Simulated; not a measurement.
Reaction (redistribution): `[BH2][SbH][CH3]` + `NCO[SiH3]` → `BCO[SiH3]` + `[CH3][SbH][NH2]`

Computed with an electronic-structure code on PBE0-D4/def2-TZVP structures; ΔE is electronic, products minus reactants. CBS: MP2 limit from def2 TZ/QZ plus the TZ coupled-cluster correction, frozen cores. Functionals use def2-TZVPP. B3LYP here is the variant with VWN-RPA as its local correlation; programs differ in this. HSE06 is defined as in plane-wave codes. Elements past krypton have def2 core potentials. For Sb outer-core shells are correlated without core-valence functions, which leaves a few kJ/mol of doubt a bond. Each species was taken in one conformer, which may not be the lowest.

(1) Is it downhill or uphill in electronic energy at CCSD(T)/CBS, and by how much? (Best estimate.)

(2) What do these levels give: PBE-D4, r2SCAN-D4, B97M-V, B3LYP-D4, HSE06-D4, ωB97M-V, r2SCAN0, HSE06, BHLYP, RPA@PBE/def2-TZVPP, SCS-MP2/def2-QZVPP, HF/CBS(def2)? (Estimate.)

Largest T1 diagnostic among the species: 0.015.

Results:

(1) The program gave: Downhill: ΔE = -18.9 kJ/mol.

(2) The program gave: PBE-D4 -13.3, r2SCAN-D4 -17.0, B97M-V -26.8, B3LYP-D4 -22.1, HSE06-D4 -11.5, ωB97M-V -22.5, r2SCAN0 -13.9, HSE06 -11.3, BHLYP -20.2, RPA@PBE/def2-TZVPP -13.9, SCS-MP2/def2-QZVPP -22.9, HF/CBS(def2) -20.2 kJ/mol.

At CCSD(T), def2-SVP lies +29.4 kJ/mol from the extrapolated value and def2-TZVPP +5.2 kJ/mol. Leaving LDA and LC-ωPBE aside and taking each functional with its dispersion term where it has one, the values spread over 15.3 kJ/mol, from B97M-V to HSE06-D4. LDA lies +6.0 kJ/mol from PBE without D4.

Wall-clock times of runs on species here (9 to 11 atoms): PBE-D4/def2-TZVPP single point (4 runs), 1.5 to 3 s each; B3LYP-D4/def2-TZVPP single point (4 runs), 2.4 to 5.5 s each; wB97M-V/def2-TZVPP single point (4 runs), 6 to 15 s each; CCSD(T)/def2-TZVPP single point (4 runs), 27 s to 7.1 min each. They ran on 2 threads of various Arm Neoverse and Intel Xeon processors. The hosts were shared, so the times are rough. The program was a development build.
